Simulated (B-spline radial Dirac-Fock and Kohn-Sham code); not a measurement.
Method: ΔSCF Dirac-Fock with Breit, self-energy and vacuum polarisation, finite nucleus, configuration average. Computed with an atomic code on a B-spline grid. Correlation and solid-state effects are left out.

**Question.** An atom or ion in its tabulated ground configuration has these computed binding energies (the last is its least bound level). Which is it?

| level | binding energy (eV) |
| --- | --- |
| 1s | 154371.5 |
| 2s | 38507.2 |
| 2p | 33897.4 |

**Answer.** Fm⁹³⁺: Z = 100 with 7 electrons, [He] 2s2 2p3. The hydrogen-like estimate √(E/Ry) = 106.5 for the K level lies 6.5 above Z (screening lowers it, relativity raises it); the outermost level, at 33897.4 eV, points to the charge.

**Question.** Identify the element and charge state from the binding energies below (tabulated ground configuration; the least bound level is included).

```tsv
level	binding energy (eV)
L1	28753.8
L2	27954.9
L3	23691.7
M1	10983.2
M2	10647.9
M3	9548.5
M4,5	8997.4
```

**Answer.** Pu⁷²⁺: Z = 94 with 22 electrons, [Ar] 3d4.
